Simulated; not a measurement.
Results of a calculation; reference values are marked as such.
Species: neutral lanthanum. Configuration: [Xe] 5d1 6s2 (the NIST ground configuration).

Level of theory: scalar-relativistic Kohn-Sham, SOGGA, spin-polarised, spherical densities, finite nucleus; open shells are filled with parallel spins first (spin-orbit coupling, left out, can overturn this in heavy ions); Fermi nuclear charge, rms radius 4.855 fm (a radial shooting solver on a logarithmic mesh with Libxc functionals).

Energy parts (Ry):
total: -16978.4185
kinetic: 17956.9483
electron-nucleus: -41095.5648
Hartree: 6558.9110
exchange-correlation: -398.7130

Orbitals (lengths in bohr, moments of r in powers of bohr; <r^-3> diverges for s and p1/2):
| orbital | occ. | eigenvalue (Ry) | <r^4> | <r^-3> | <1/r> | <r> |
|---|---|---|---|---|---|---|
| 1s up | 1 | -2846.605 | 1.920e-06 | - | 61.98 | 0.02508 |
| 1s down | 1 | -2846.605 | 1.920e-06 | - | 61.98 | 0.02508 |
| 2s up | 1 | -453.1715 | 0.0003190 | - | 14.27 | 0.1075 |
| 2s down | 1 | -453.1696 | 0.0003190 | - | 14.27 | 0.1075 |
| 2p up | 3 | -406.2479 | 0.0002327 | 7483 | 13.55 | 0.09426 |
| 2p down | 3 | -406.2465 | 0.0002327 | 7483 | 13.55 | 0.09426 |
| 3s up | 1 | -96.90585 | 0.01310 | - | 5.168 | 0.2853 |
| 3s down | 1 | -96.90486 | 0.01310 | - | 5.168 | 0.2853 |
| 3p up | 3 | -81.91880 | 0.01369 | 1484 | 4.899 | 0.2833 |
| 3p down | 3 | -81.91772 | 0.01369 | 1484 | 4.899 | 0.2833 |
| 3d up | 5 | -60.36161 | 0.01147 | 203.8 | 4.646 | 0.2600 |
| 3d down | 5 | -60.36000 | 0.01147 | 203.8 | 4.646 | 0.2600 |
| 4s up | 1 | -19.55270 | 0.3394 | - | 2.151 | 0.6544 |
| 4s down | 1 | -19.54976 | 0.3395 | - | 2.151 | 0.6544 |
| 4p up | 3 | -14.67725 | 0.4467 | 317.3 | 1.984 | 0.6933 |
| 4p down | 3 | -14.67457 | 0.4466 | 317.2 | 1.984 | 0.6933 |
| 4d up | 5 | -7.62040 | 0.7625 | 35.57 | 1.724 | 0.7679 |
| 4d down | 5 | -7.61759 | 0.7613 | 35.57 | 1.724 | 0.7678 |
| 5s up | 1 | -2.86527 | 10.96 | - | 0.8488 | 1.559 |
| 5s down | 1 | -2.84384 | 10.81 | - | 0.8520 | 1.554 |
| 5p up | 3 | -1.65453 | 21.08 | 46.21 | 0.7236 | 1.807 |
| 5p down | 3 | -1.62475 | 20.74 | 46.87 | 0.7274 | 1.800 |
| 5d up | 1 | -0.23958 | 220.9 | 2.294 | 0.4432 | 2.973 |
| 5d down | 0 | -0.20162 | 258.3 | 2.255 | 0.4373 | 3.042 |
| 6s up | 1 | -0.27789 | 711.3 | - | 0.2883 | 4.363 |
| 6s down | 1 | -0.25260 | 800.9 | - | 0.2800 | 4.477 |
| 6p up | 0 | -0.10011 | 2520 | 3.421 | 0.2137 | 5.849 |
| 6p down | 0 | -0.08718 | 3030 | 2.974 | 0.2045 | 6.088 |

The highest occupied level is 5d up at -3.260 eV. The electron density at the nucleus is 3.642e+05 e/bohr^3 (large components only). Spin moment in Bohr magnetons: 1. Summed over all electrons, <r^2> = 95.07 bohr^2, which gives a Langevin (diamagnetic) susceptibility term of -75.3 x 10^-6 cm^3/mol.

Timing: the calculation behind this took 0.23 s of wall time on one thread (processor not recorded).
